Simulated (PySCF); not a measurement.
Magnetic shielding above rings: a mixed set.

Probes without a nucleus sit at each ring's centroid and 1 Å off its mean plane on both sides; NICS is minus the shielding there, NICSzz its component along the normal. Level: GIAO PBE0/pcSseg-1 (PySCF, non-relativistic, gas phase) on the PBE0-D3(BJ)/def2-SVP geometries, one conformer each. Spin–orbit coupling is left out although an atom past zinc is present. Atom numbers follow the mapped SMILES.

Task: Order these rings by mean NICS(1)zz, lowest (most negative) first (ppm).
A. ring C4–C5–C6–Se9–N10 in `[CH3:1]/[N:2]=[CH:3]\[c:4]1[cH:5][c:6]([C:7]#[N:8])[se:9][n:10]1`
B. ring S2–C4–C5–C6–C7 in `[O:1]=[S:2]1(=[O:3])[CH2:4][CH2:5][CH2:6][CH2:7]1`
C. ring C8–C9–C10 in `[CH2:1]=[C:2]([CH3:3])[CH2:4][B:5]([OH:6])[O:7][CH:8]1[CH2:9][CH2:10]1`
D. ring C1–C2–C3–S4–S5–C6 in `[CH2:1]1[CH2:2][CH2:3][S:4][S:5][CH2:6]1`
E. ring C3–C4–C5 in `[OH:1][CH2:2][CH:3]1[CH2:4][CH2:5]1`
F. ring C3–C4–N6–C7–P8–C9 in `[CH3:1][S:2][c:3]1[c:4]([Br:5])[n:6][cH:7][p:8][c:9]1[CH3:10]`

Result: A (-24.7), E (-23.0), F (-21.9), C (-19.9), B (-2.4), D (5.2).

```csv
SMILES,ring,NICS(0),NICS(1),NICS(1)zz,HOMA,rms pucker (Å),ring atoms with four or more neighbours
C/N=C\c1cc(C#N)[se]n1,5-membered ring with N and Se; formal bonds all aromatic,-12.5,-11.1,-24.7,–,0.00,0
OCC1CC1,3-membered carbocycle; formal bonds all single,-43.3,-8.9,-23.0,–,0.00,3
CSc1c(Br)ncpc1C,6-membered ring with N and P; formal bonds all aromatic,-6.5,-9.8,-21.9,0.84,0.01,0
C=C(C)CB(O)OC1CC1,3-membered carbocycle; formal bonds all single,-40.0,-8.3,-19.9,–,0.00,3
O=S1(=O)CCCC1,5-membered ring with S; formal bonds all single,-5.4,-3.3,-2.4,–,0.20,5
C1CCSSC1,6-membered ring with 2 S; formal bonds all single,-2.4,-2.0,5.2,–,0.31,4
```

NICS(0) gives another order. The isotropic NICS(1) gives another order. HOMA uses Krygowski's 1993 parameters; it is left out where a ring has a four-coordinate atom, a triple bond, no multiple bond or a kind of bond without parameters. NICS(1) and NICS(1)zz are means over the two faces.

Time and hardware: 6 timed runs behind this (PBE0/pcSseg-1 NMR shielding; inputs of 13 to 23 atoms) needed 12 s to 1.9 min of wall time each (median 45 s), on one thread of Arm Neoverse N1 (where recorded). Some hosts were shared with other jobs, which can slow a run.
